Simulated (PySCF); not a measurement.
C3H5As.
InChI=1S/C3H5As/c1-2-3-4/h1H,3-4H2

The calculation used PySCF, TDDFT wB97X-D/def2-SVPD, vertical, gas phase, core orbitals frozen in the response. Geometry: PBE0-D3(BJ)/def2-SVP, one conformer, isolated molecule. The wB97X-D/def2-SVPD calculation is non-relativistic and has no spin–orbit coupling, an omission that weighs most on arsenic. Torsions of this conformer, `[CH:1]#[C:2][CH2:3][AsH2:4]`: H–As4–C3–C2 -46°, H–As4–C3–C2 46°.

Computed states:

```
state  E (eV)       f
   S1    6.16   0.090
   S2    6.26  0.0056
   S3    6.51  0.0081
   S4    6.52   0.118
   S5    6.99   0.102
   S6    7.02   0.041
   S7    7.39   0.019
   S8    7.40   0.074
   S9    8.14   0.089
  S10    8.23   0.024
```

Each state is given a Gaussian of 0.4 eV full width at half maximum, with ε(max) = 2.175×10⁸ f / Δν̃ (Δν̃ the width in cm⁻¹). The width is an assumption, not a result. The curve ends short of the highest state used, and states not computed would add to its high-energy end.

Question: Give the broadened spectrum and its maxima.

Answer: 
E (eV), ε (L mol⁻¹ cm⁻¹) and a bar:
```
     5.56         13 
     5.62         42 
     5.67        102 
     5.73        265 #
     5.79        605 ##
     5.85       1222 ####
     5.91       2186 ######
     5.97       3465 ##########
     6.03       4893 ###############
     6.09       6203 ##################
     6.15       7171 #####################
     6.21       7756 #######################
     6.27       8130 ########################
     6.33       8530 #########################
     6.39       9034 ###########################
     6.44       9407 ############################
     6.50       9516 ############################
     6.56       9055 ###########################
     6.62       8128 ########################
     6.68       7170 #####################
     6.74       6712 ####################
     6.80       7058 #####################
     6.86       8085 ########################
     6.92       9292 ############################
     6.98      10082 ##############################
     7.04      10107 ##############################
     7.10       9453 ############################
     7.16       8542 #########################
     7.22       7814 #######################
     7.27       7480 ######################
     7.33       7269 ######################
     7.39       6941 #####################
     7.45       6220 ##################
     7.51       5077 ###############
     7.57       3726 ###########
     7.63       2475 #######
```

Maxima: 191 nm (6.48 eV), ε about 9500, made up of S4 (82%); 177 nm (7.01 eV), ε about 10000, made up of S5 (67%) and S6 (27%) (ε in L mol⁻¹ cm⁻¹; maxima over ε = 5, shares over 10%).

Question: Coming from long wavelengths, where does ε first pass 100 L mol⁻¹ cm⁻¹?

Answer: At about 219 nm (5.67 eV), 0.49 eV below S1.

Question: What would ε be at 7.01 eV, the highest of these maxima, with half the width (0.2 eV)?

Answer: About 18900 L mol⁻¹ cm⁻¹ against 10200, a factor of about 1.9; a lone state at its own centre would give exactly 2.

Question: On this curve, what absorbance would a 10⁻⁵ mol/L sample give at 193 nm over a 1 cm path?

Answer: 193 nm is 6.424 eV, where ε is about 9300 L mol⁻¹ cm⁻¹, so A = ε c l ≈ 0.093 (Beer–Lambert, with the gas-phase spectrum and the assumed width).

The vertical ionisation energy (ΔSCF) is 9.23 eV, 1.00 eV above S10.

Time: 35 s wall. Hardware: one thread of an Arm Neoverse V1, shared host.
